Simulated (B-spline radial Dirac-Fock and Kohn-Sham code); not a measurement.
Form factor and incoherent scattering function of Ds¹⁰⁸⁺

System: the Ds¹⁰⁸⁺ ion, configuration 1s2 (predicted ground configuration).

The run's input, task.json:

```json
{"items": [{
  "Z": 110,
  "q": 108,
  "cfg": [[1, 0, 2]],
  "A": 282,
  "rrms": 6.0522,
  "do": ["scatter"],
  "s": [0.0, 0.05, 0.1, 0.15, 0.2, 0.25, 0.3, 0.35, 0.4, 0.45, 0.5, 0.6, 0.7, 0.8, 0.9, 1.0, 1.1, 1.2, 1.4, 1.6, 1.8, 2.0, 2.5, 3.0, 3.5, 4.0, 5.0, 6.0],
  "pz": [0, 0.1, 0.2, 0.3, 0.4, 0.5, 0.6, 0.8, 1.0, 1.2, 1.4, 1.6, 1.8, 2.0, 2.5, 3.0, 4.0, 5.0, 7.0, 10.0, 15.0, 20.0, 30.0, 40.0, 60.0, 100.0],
  "hv_scatter": [1000, 2000, 8047.8, 10000, 17479.3, 20000, 50000, 100000]
}]}
```

Run with: `python xray_run.py task.json out`

Level of theory: relativistic Hartree-Fock (Dirac-Fock) wave functions, averaged over the configuration; a radial finite-basis atomic code. f₀ is the Fourier transform of the spherical electron density, S the Waller-Hartree incoherent function, and s = sin θ/λ. The electron scattering factor follows from the Mott-Bethe formula f_e = 0.023934 Å⁻¹·(Z − f₀)/s².

```tsv
s (Å⁻¹)	f₀	S	f_e (Å)
0	2.000	0.000	–
0.05	2.000	0.000	1033.949
0.1	2.000	0.000	258.487
0.15	2.000	0.000	114.883
0.2	2.000	0.000	64.622
0.25	2.000	0.000	41.358
0.3	2.000	0.000	28.721
0.35	2.000	0.001	21.101
0.4	2.000	0.001	16.156
0.45	2.000	0.001	12.765
0.5	1.999	0.001	10.340
0.6	1.999	0.002	7.180
0.7	1.999	0.002	5.275
0.8	1.999	0.003	4.039
0.9	1.998	0.004	3.191
1	1.998	0.004	2.585
1.1	1.997	0.005	2.136
1.2	1.997	0.006	1.795
1.4	1.996	0.009	1.319
1.6	1.994	0.011	1.010
1.8	1.993	0.014	0.798
2	1.991	0.017	0.646
2.5	1.986	0.027	0.414
3	1.980	0.039	0.287
3.5	1.974	0.053	0.211
4	1.966	0.068	0.162
5	1.947	0.105	0.103
6	1.924	0.149	0.072
```

f₀ starts at the number of electrons, 2. The sum of ⟨r²⟩ over the electrons is 0.0002969 bohr². For an ion f_e diverges as s goes to zero, because of the net charge.

Values without a named source are computed, but for edge energies of neutral atoms, which are taken from tables.
